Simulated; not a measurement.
Reaction (cleavage of the Si–B bond): `OCB[SiH3]` + `C#C[SeH]` → `C#C[Se][SiH3]` + `BCO`

Isolated molecules relaxed with PBE0-D4/def2-TZVP; ΔE leaves out vibrations. CCSD(T)/CBS is the MP2 limit (def2-TZVPP, def2-QZVPP) plus CCSD(T) − MP2 in def2-TZVPP, frozen cores. DFT in def2-TZVPP. For Se outer-core shells are correlated without core-valence functions, which leaves a few kJ/mol of doubt a bond. Scalar relativity is left out up to krypton. One conformer a species, not always the lowest. Close contacts that the SMILES don't draw, and that count in the energies: O···B 1.68 Å in `BCO`.

```json
{"species": "`OCB[SiH3]`", "BLYP-D4 energy (Eh)": "-431.85586"}
{"species": "`C#C[SeH]`", "BLYP-D4 energy (Eh)": "-2478.93089"}
{"species": "`C#C[Se][SiH3]`", "BLYP-D4 energy (Eh)": "-2769.65596"}
{"species": "`BCO`", "BLYP-D4 energy (Eh)": "-141.15903"}
```

Question: Work out ΔE.

Answer: ΔE = (-2769.65596) + (-141.15903) − (-431.85586) − (-2478.93089) = -0.02824 Eh = -17.7 kcal/mol. CCSD(T)/CBS gives -19.9 kcal/mol.

Question: What do rigid-rotor, harmonic-oscillator terms from PBE0-D4/def2-TZVP frequencies (298.15 K, 1 bar) make of the CCSD(T)/CBS value? (Best estimate.)

Answer: Computed: ΔZPE = +3.0 kcal/mol, ΔH = -17.6 kcal/mol, ΔS = -22 J/(mol·K), ΔG = -16.0 kcal/mol.

Largest T1 diagnostic among the species: 0.012.

In def2-TZVPP, CCSD(T) changes the Hartree–Fock value by −5.9 kcal/mol (the triples alone add −1.4 kcal/mol) and MP2 changes it by −9.7 kcal/mol. Leaving LDA and LC-ωPBE aside and taking each functional with its dispersion term where it has one, the values, not all of them listed here, spread over 4.1 kcal/mol, from PBE-QIDH to B97M-V. LDA lies −1.5 kcal/mol from PBE without D4.

Wall times of runs on species here (5 to 11 atoms): BLYP-D4/def2-TZVPP single point (4 runs), 1.1 to 3.4 s each; LC-wPBE/def2-TZVPP single point (4 runs), 1.5 to 3.8 s each; B97M-V/def2-TZVPP single point (4 runs), 4 to 13 s each; MP2/def2-QZVPP single point (4 runs), 8 to 29 s each; CCSD(T)/def2-TZVPP single point (4 runs), 15 s to 8.7 min each; PBE0-D4/def2-TZVP vibrational analysis (4 runs), 39 s to 3.1 min each. They ran on 2 threads of various AMD EPYC and Arm Neoverse processors. The hosts were shared, and the program was a development build.
